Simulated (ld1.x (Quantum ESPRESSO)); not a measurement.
## praseodymium (Pr): RRKJ pseudisation with PBE, fully relativistic reference atom.

praseodymium, norm-conserving RRKJ (Kleinman–Bylander form), made with ld1.x (Quantum ESPRESSO) 7.5 (PBE, fully relativistic). Core [Kr] 4d10, reference 4f3 5s2 5p6 5d0 6s2 6p0. Waves: 5s (bound): rc 1.50 bohr; 5p (bound): rc 1.80 bohr; 4f (bound): rc 1.75 bohr; 5d (bound, empty): rc 3.90 bohr. Local part: the d channel. Core correction: Bessel-smoothed model core inside 0.70 bohr.

Open shells are filled in proportion to 2j + 1 (rel_dist='average').

Occupied shells without a wave of their own: 6s. They enter only through the test configuration that unscreens the potential, and ld1.x also counts them in the model core charge.

All-electron outer shells of the reference configuration (PBE, scalar-relativistic, ld1.x):

| shell | level (eV) | outermost node (bohr) | outermost maximum (bohr) |
| --- | --- | --- | --- |
| 4p | -215.23 | 0.32 | 0.60 |
| 4d | -110.50 | 0.30 | 0.64 |
| 5s | -39.03 | 0.74 | 1.35 |
| 5p | -21.47 | 0.79 | 1.53 |
| 6s | -3.46 | 1.81 | 3.85 |
| 5d | -2.02 | 0.91 | 2.28 |
| 4f | -1.25 | – | 0.69 |
| 6p | -1.24 | 2.18 | 5.13 |

Problem. Is a potential produced?

Solution. No. ld1.x (Quantum ESPRESSO) 7.5 stopped with "compute_chi: n is too large": the Bessel-function wave could not be built (negative determinant in compute_phi), and the routine for χ then failed on it.

Timing: the run behind this lasted 0.35 s of wall time on one thread (processor not recorded).
